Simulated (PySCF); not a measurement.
## cyclo-(H2GeO)4: computed shieldings and shifts

cyclo-(H2GeO)4, Ge4H8O4, point group C1.

Bonds: Ge1-O4, Ge1-O16, O4-Ge5, Ge5-O8, O8-Ge9, Ge9-O12, O12-Ge13, Ge13-O16. Ge1 carries H2, H3; Ge5 carries H6, H7; Ge9 carries H10, H11; Ge13 carries H14, H15.

GIAO calculations in PySCF 2.14 on the PBE0-D3(BJ)/def2-SVP structure: isolated species, non-relativistic, equivalent atoms averaged; basis pcSseg-1 (pcSseg-2 on Ge).

(1) Give the isotropic shieldings (ppm) with B3LYP, PBE, PBE0.

(2) And the chemical shifts, against references computed in the same way?

(3) Which part of the shielding of Ge1/Ge5/Ge9/Ge13 depends on the functional?

(4) What couplings does PBE/pcJ-1 (pcSseg-1 on Ge) (without the spin–dipole term) give?

Results:

(1) 
```json
{"atoms": "Ge1/Ge5/Ge9/Ge13", "environment": "germanium bonded to 2 O, 2 H", "B3LYP": "1313", "PBE": "1273", "PBE0": "1343"}
{"atoms": "O4/O8/O12/O16", "environment": "oxygen bonded to 2 Ge", "B3LYP": "229.6", "PBE": "211.9", "PBE0": "240.1"}
{"atoms": "H2/H3/H6/H7/H10/H11/H14/H15", "environment": "hydrogen on a germanium bonded to 2 O", "B3LYP": "25.54", "PBE": "25.01", "PBE0": "25.42"}
{"atoms": "HOMO–LUMO gap (eV)", "environment": "–", "B3LYP": "7.81", "PBE": "5.89", "PBE0": "8.28"}
```

(2) 
```tsv
atoms	nucleus, reference	B3LYP	PBE	PBE0
O4/O8/O12/O16	17O, H2O	104.5	122.7	94.5
H2/H3/H6/H7/H10/H11/H14/H15	1H, TMS	5.84	6.19	5.85
```

(3) Diamagnetic: B3LYP 2759, PBE 2760, PBE0 2759 ppm; paramagnetic: B3LYP -1445, PBE -1486, PBE0 -1417 ppm. The diamagnetic part, set mainly by inner electrons, hardly moves; the paramagnetic part goes with low-lying magnetically allowed excitations and carries the spread.

(4) 2J(H2,H3) = 52.0, 2J(H2,O4) = -12.3 Hz (averaged over equivalent pairs; isotopes 1H, 17O).

Relativistic effects, spin–orbit coupling among them, are left out; they matter for Ge and for the light atoms bonded to it. Experimental scales use liquid or dissolved standards, which lie at an offset from isolated H2O (liquid H2O: subtract about 36 ppm).

Wall time of the runs with 16 atoms in the input: PBE/pcJ-1 Ge:pcSseg-1 indirect spin-spin coupling, 40 s; B3LYP/pcSseg-1 Ge:pcSseg-2 NMR shielding, 53 s; PBE/pcSseg-1 Ge:pcSseg-2 NMR shielding, 58 s; PBE0/pcSseg-1 Ge:pcSseg-2 NMR shielding, 65 s. They ran on 2 threads of AMD EPYC 9R45. Each time covers all that its run computed. The hosts were shared with other jobs, which can slow a run.
